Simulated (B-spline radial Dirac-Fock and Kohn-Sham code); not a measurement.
# Core and valence levels of Th

System: the Th atom, configuration [Rn] 6d3 7s1 (an excited configuration); nuclear rms radius 5.7848 fm (A = 232).

Model: Dirac-Fock energy differences between relaxed states, corrected for Breit and QED terms. Program: a radial B-spline solver. No correlation. Energies are counted from the vacuum level. Subshells whose hole state is unreliable or did not converge are left out.

All terms are in eV, carry their sign (relaxation lowers the binding energy) and add up to the binding energy; ⟨r⟩ is the mean radius of the orbital in the initial state.

```
  subshell  −ε (Koopmans)  relaxation    Breit      QED  binding energy  ⟨r⟩ (bohr)
    K (1s)       110434.3     -103.65  -444.44  -236.80        109649.4       0.014
   L1 (2s)        20640.0      -62.41   -54.39   -38.59         20484.6       0.058
L2 (2p1/2)        19860.4      -68.10   -90.03    -2.59         19699.6       0.048
L3 (2p3/2)        16423.3      -62.41   -48.90    -4.88         16307.1       0.057
   M1 (3s)         5253.6      -35.49   -10.55    -9.06          5198.5       0.152
M2 (3p1/2)         4900.6      -37.03   -17.93    -0.86          4844.7       0.143
M3 (3p3/2)         4104.9      -33.91    -9.01    -1.28          4060.7       0.161
M4 (3d3/2)         3544.7      -37.55    -7.80     0.66          3500.0       0.139
M5 (3d5/2)         3382.7      -36.51    -5.08     0.25          3341.4       0.144
   N1 (4s)         1364.6      -16.69    -2.30    -2.37          1343.2       0.331
N2 (4p1/2)         1205.6      -16.80    -4.06    -0.16          1184.6       0.330
N3 (4p3/2)          997.9      -15.17    -1.70    -0.27           980.7       0.365
N4 (4d3/2)          742.3      -15.38    -1.18     0.21           726.0       0.363
N5 (4d5/2)          703.6      -14.89    -0.54     0.11           688.3       0.374
N6 (4f5/2)          367.1      -15.57     0.13     0.18           351.8       0.367
N7 (4f7/2)          357.3      -15.31     0.41     0.15           342.6       0.372
   O1 (5s)          313.5       -7.19    -0.42    -0.55           305.4       0.702
O2 (5p1/2)          250.5       -6.92    -0.77    -0.01           242.8       0.733
O3 (5p3/2)          203.1       -6.25    -0.23    -0.03           196.5       0.808
O4 (5d3/2)          107.1       -5.65    -0.07     0.06           101.5       0.913
O5 (5d5/2)          99.98       -5.46     0.04     0.04           94.61       0.941
P2 (6p1/2)          34.80       -2.35    -0.11     0.00           32.34       1.740
P3 (6p3/2)          26.28       -1.92    -0.02     0.00           24.34       1.958
 P4,5 (6d)           4.92       -0.69     0.01     0.01            4.25       3.325
   Q1 (7s)           5.54       -0.26    -0.01    -0.01            5.27       4.416
```

For the deepest level, K (1s), the Breit terms make up -0.405 % of the binding energy, QED -0.216 % and orbital relaxation -0.095 %.

Spin-orbit splittings: 2p 3392.6 eV, 3p 784.1 eV, 3d 158.6 eV, 4p 203.8 eV, 4d 37.68 eV, 4f 9.24 eV, 5p 46.27 eV, 5d 6.87 eV.

Values without a named source are computed, but for edge energies of neutral atoms, which are taken from tables.
